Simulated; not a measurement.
# Reading a saddle point

A first-order saddle point of CH₆AlFO, closed shell, PBE0-D4/def2-TZVP, with one imaginary mode of 1188i cm⁻¹:

Al1  (-0.479, -0.021, -0.178)
H2  (-0.478, 1.686, -0.635)
C3  (0.378, -0.433, 1.502)
F4  (-1.942, -0.676, -0.604)
H5  (0.082, 1.168, -1.392)
O6  (0.566, 0.090, -1.704)
H7  (1.335, 0.087, 1.604)
H8  (-0.248, -0.149, 2.352)
H9  (0.573, -1.506, 1.589)
H10  (0.214, -0.246, -2.534)
(Å)

Basis: def2-TZVPP and def2-QZVPP; cores frozen in the correlated methods. Extrapolation: Hartree–Fock as exp(−7.88 √X), correlation as X^−2.97.

Task: Which contacts change along the imaginary mode, and what lies on either side? (A judgement: the text doesn't fix the answer.)

Result: By the calculation: The step is CH₄AlF ([CH3][AlH][F]) + H₂O → CH₄AlFO ([CH3][Al]([OH])[F]) + H₂, with the molecules in contact on both sides. Shortening one way: Al1–O6, H2–H5; lengthening the same way: Al1–H2, H5–O6.
| pair | one side (Å) | saddle (Å) | other side (Å) |
| --- | --- | --- | --- |
| Al1–O6 | 2.01 | 1.85 | 1.69 |
| H2–H5 | 2.69 | 1.08 | 0.75 |
| Al1–H2 | 1.60 | 1.77 | 2.42 |
| H5–O6 | 0.96 | 1.22 | 2.84 |

Task: Which side is lower, and how far does the saddle lie above each? (To be estimated.)

Result: The calculation gives: The side with Al1–O6, H2–H5 short is lower by 9.54 kcal/mol; the saddle lies 26.78 kcal/mol above it and 17.24 kcal/mol above the other (CCSD(T) at an estimated basis limit (MP2 extrapolated from triple and quadruple zeta, plus CCSD(T) − MP2 in triple zeta); electronic energies).

The T1 diagnostic stays at or below 0.012.

The step is the kind of ligand exchange by which a precursor binds to a hydroxyl group, or is hydrolysed, in atomic layer deposition of oxides.

Labels in which every atom is bracketed show which atoms are joined, not bond orders.

For scale, one of the runs: CCSD(T)/def2-TZVPP, 219 basis functions, launched by `dft run in.yaml --threads 4 --pin off --events-out ev --progress --plain --max-ram 9574MiB`. Time: 41 s of wall clock on 4 CPU threads of an Intel Xeon Platinum 8488C; the host was shared. Peak host memory: 3.4 GiB.
